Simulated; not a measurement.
Species: Ga I. Configuration: [Ar] 3d10 4s2 4p1.

Method: scalar-relativistic Kohn-Sham, PBE, spin-polarised, spherical densities, finite nucleus; open shells are filled with parallel spins first; Fermi nuclear charge, rms radius 3.9973 fm; computed with a radial shooting solver on a logarithmic mesh with Libxc functionals.

Energy parts (eV):
| part | energy |
|---|---|
| total | -52897.139 |
| kinetic | 53795.873 |
| electron-nucleus | -127476.139 |
| Hartree | 22836.969 |
| exchange-correlation | -2053.841 |

Orbitals (lengths in bohr, moments of r in powers of bohr; r(90%) holds 90 % of the orbital's charge):
orbital  occ.  eigenvalue (eV)   <1/r>       <r^4>  r(90%)
1s up       1        -10229.77   31.30  0.00002600  0.0868
1s down     1        -10229.75   31.30  0.00002600  0.0868
2s up       1        -1262.234   6.846    0.005435   0.337
2s down     1        -1262.236   6.846    0.005435   0.337
2p up       3        -1098.763   6.714    0.004006   0.312
2p down     3        -1098.754   6.714    0.004006   0.312
3s up       1        -148.0532   2.185      0.3912   0.976
3s down     1        -148.0415   2.185      0.3908   0.976
3p up       3         -98.7911   2.030      0.5218    1.05
3p down     3         -98.7740   2.030      0.5206    1.05
3d up       5         -19.1083   1.647       2.071    1.40
3d down     5         -19.0466   1.651       1.988    1.39
4s up       1          -9.2181  0.5554       71.45    3.59
4s down     1          -8.5232  0.5613       70.31    3.57
4p up       1          -2.8698  0.3866       377.6    5.40
4p down     0          -2.1087  0.3852       401.9    5.47

The highest occupied level is 4p up at -2.870 eV. The electron density at the nucleus is 2.856e+04 e/bohr^3 (large components only). Spin moment in Bohr magnetons: 1. The density falls to 0.001 e/bohr^3 at r = 4.41 bohr. For comparison, the ionisation energy in NIST's Atomic Spectra Database is 5.999 eV (measured). In exact Kohn-Sham theory the highest level is minus the ionisation energy, but local and semilocal functionals leave it too shallow, through self-interaction and a potential that decays too fast; potentials with the right tail come closer.

Time and hardware: the run behind this needed 0.18 s (wall time) on one thread (processor not recorded).
